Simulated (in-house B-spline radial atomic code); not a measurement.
**B3LYP (VWN-RPA) excitations of the nobelium ion No²⁺**

Method: B3LYP (VWN-RPA). Computed with a B-spline radial code for spherical atoms: linear response of the closed shell [Rn] 5f14 with the functional's adiabatic kernel; scalar-relativistic (spin-free one-electron X2C), finite nucleus, no spin-orbit coupling, no double excitations, S, P, D and F terms only; shells from n = 4 respond. Only terms of natural parity with L up to 3 were computed.

Spin-orbit coupling is strong here, so these LS terms don't match observed levels.

Command:
```bash
python run_td.py task.json out
```
Settings (radii: box in bohr, nucleus in fm):
```
Z                        102
electrons                100
configuration            [Rn] 5f14
hamiltonian              x2c
method                   b3lyp
box_radius               29.48
rms_radius               5.89892
intervals                72
```

Run time, properties included: 16 s on 1 thread of Arm Neoverse N1 (shared host).

The lowest states, in the order of their Tamm-Dancoff energies; the method's threshold (minus the highest occupied level) is 22.545 eV. Labels give the largest channel, * marks a mixed state, and oscillator strengths are full-response dipole values. Semilocal kernels can invert the small singlet-triplet splittings of Rydberg terms. Energies in eV:

```json
{"state": "5f → 7s 3F", "full response": "?", "Tamm-Dancoff": "?", "oscillator strength": "-"}
{"state": "5f → 7s 1F", "full response": "5.102", "Tamm-Dancoff": "5.105", "oscillator strength": "-"}
{"state": "5f → 6d 3P", "full response": "7.371", "Tamm-Dancoff": "7.437", "oscillator strength": "-"}
{"state": "5f → 6d 3F", "full response": "7.813", "Tamm-Dancoff": "7.842", "oscillator strength": "-"}
{"state": "5f → 6d 1F", "full response": "8.290", "Tamm-Dancoff": "8.300", "oscillator strength": "-"}
{"state": "5f → 6d 1P", "full response": "9.259", "Tamm-Dancoff": "9.660", "oscillator strength": "0.273"}
{"state": "5f → 7p 3D", "full response": "10.962", "Tamm-Dancoff": "10.967", "oscillator strength": "-"}
{"state": "5f → 7p 1D", "full response": "11.164", "Tamm-Dancoff": "11.177", "oscillator strength": "-"}
{"state": "5f → 8s 3F", "full response": "15.261", "Tamm-Dancoff": "15.263", "oscillator strength": "-"}
{"state": "5f → 8s 1F", "full response": "15.290", "Tamm-Dancoff": "15.290", "oscillator strength": "-"}
{"state": "5f → 7d 3P", "full response": "16.463", "Tamm-Dancoff": "16.472", "oscillator strength": "-"}
{"state": "5f → 7d 3F", "full response": "16.530", "Tamm-Dancoff": "16.534", "oscillator strength": "-"}
{"state": "5f → 7d 1F", "full response": "16.600", "Tamm-Dancoff": "16.602", "oscillator strength": "-"}
{"state": "5f → 7d 1P", "full response": "16.733", "Tamm-Dancoff": "16.787", "oscillator strength": "0.00344"}
{"state": "5f → 8p 3D", "full response": "17.092", "Tamm-Dancoff": "17.093", "oscillator strength": "-"}
{"state": "5f → 8p 1D", "full response": "17.149", "Tamm-Dancoff": "17.152", "oscillator strength": "-"}
{"state": "5f → 6f 3S", "full response": "17.678", "Tamm-Dancoff": "17.680", "oscillator strength": "-"}
{"state": "5f → 6f 3D", "full response": "17.705", "Tamm-Dancoff": "17.706", "oscillator strength": "-"}
{"state": "5f → 6f 1D", "full response": "17.737", "Tamm-Dancoff": "17.740", "oscillator strength": "-"}
{"state": "5f → 6f 1S", "full response": "?", "Tamm-Dancoff": "?", "oscillator strength": "-"}
```

(1) Where does 5f → 6f 1S lie?

(2) Where does 5f → 7s 3F lie?

(3) How large is the singlet-triplet splitting of 5f → 7s (F terms) in Tamm-Dancoff?

(4) What polarisabilities and dispersion coefficient does the method give?

## Answers

(1) At 17.992 eV in full response, 18.042 eV in Tamm-Dancoff.

(2) At 4.950 eV in full response, 4.958 eV in Tamm-Dancoff.

(3) 0.147 eV, from the unrounded values.

(4) Dipole 8.601 bohr³, quadrupole 21.47 bohr⁵, C6 60.71 hartree·bohr⁶ for two such species.
